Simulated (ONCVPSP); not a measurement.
**Cutoff test, Os, ONCV**

- Element: osmium
- Generator: ONCVPSP 4.0.1
- Type: optimised norm-conserving Vanderbilt (ONCV)
- Functional: PBE
- Relativity: fully relativistic
- Frozen core: [Kr] 4d10 4f14
- Valence charge: 16
- Reference configuration: 5s2 5p6 5d6 6s1.5 6p0.5
- Partial waves: 5s+6s: rc 1.35 bohr, ncon 4, nbas 7, qcut 6.8 1/bohr, 3 projectors, debl 0.9 Ha; 5p+6p: rc 2.05 bohr, ncon 4, nbas 8, qcut 7.5 1/bohr, 2 projectors; 5d: rc 2.00 bohr, ncon 4, nbas 8, qcut 6.4 1/bohr, 3 projectors, debl 2.9 Ha; f scattering state at 0.03 Ha: rc 1.70 bohr, ncon 3, nbas 7, qcut 5.6 1/bohr, 2 projectors, debl 3 Ha
- Local potential: polynomial inside 1.20 bohr (lpopt 1, dvloc0 3 Ha)
- Core correction: Teter function fitted to the true core (icmod 2), fcfact 0.6

Open shells are filled in proportion to 2j + 1.

For each optimised wave give the share of its norm inside rc, the residual kinetic energy above qcut (Ha) and the cutoffs (Ha) for errors of 10, 1, 0.1 and 0.01 mHa per electron.

| wave | norm inside rc | residual KE | 10 mHa | 1 mHa | 0.1 mHa | 0.01 mHa |
| --- | --- | --- | --- | --- | --- | --- |
| 5s | 0.856 | 2.0e-03 | 19.2 | 33.9 | 66.8 | 94.7 |
| 6s | 0.044 | 6.9e-04 | 16.1 | 22.4 | 41.3 | 75.1 |
| s projector 3 | 0.034 | 8.1e-04 | 16.4 | 22.7 | 40.8 | 72.6 |
| 5p j=3/2 | 0.962 | 1.0e-08 | 10.1 | 13.0 | 15.3 | 17.4 |
| 6p j=3/2 | 0.035 | 2.9e-08 | 6.4 | 9.4 | 11.9 | 14.8 |
| 5p j=1/2 | 0.981 | 9.4e-09 | 12.4 | 15.9 | 19.1 | 21.7 |
| 6p j=1/2 | 0.061 | 2.6e-08 | 8.3 | 11.9 | 15.0 | 17.4 |
| 5d j=5/2 | 0.665 | 1.3e-05 | 12.1 | 15.5 | 18.3 | 21.0 |
| d projector 2 j=5/2 | 0.159 | 5.5e-05 | 13.8 | 17.3 | 19.9 | 27.0 |
| d projector 3 j=5/2 | 0.156 | 1.0e-03 | 15.8 | 20.5 | 29.0 | 40.6 |
| 5d j=3/2 | 0.701 | 2.0e-05 | 12.5 | 15.9 | 18.8 | 25.9 |
| d projector 2 j=3/2 | 0.166 | 9.2e-05 | 14.3 | 17.8 | 20.4 | 31.1 |
| d projector 3 j=3/2 | 0.159 | 1.4e-03 | 16.5 | 21.1 | 30.4 | 46.2 |
| f projector 1 j=7/2 | 0.000 | 2.6e-05 | 0.0 | 0.1 | 0.3 | 118.1 |
| f projector 2 j=7/2 | 0.150 | 9.6e-02 | 66.6 | 120.9 | not reached | not reached |
| f projector 1 j=5/2 | 0.000 | 2.6e-05 | 0.0 | 0.1 | 0.3 | 118.1 |
| f projector 2 j=5/2 | 0.151 | 7.6e-02 | 58.7 | 105.0 | not reached | not reached |

The occupied waves need 34 Ha and 67 Ha for 1 and 0.1 mHa. Rows with under 1 % of the norm inside rc give no meaningful cutoff. The cutoffs count occupied waves only; projector 2 of the f channel, the hardest unoccupied one, needs 121 Ha at the loose tolerance. Note: ghosts flagged at negative energy: s at -1130.5 eV; GHOST(+) flags only above 600 eV. A true bound ghost makes a file unfit for plane-wave use.

The ONCVPSP run behind this took 9.1 s of wall time on one thread (processor not recorded).
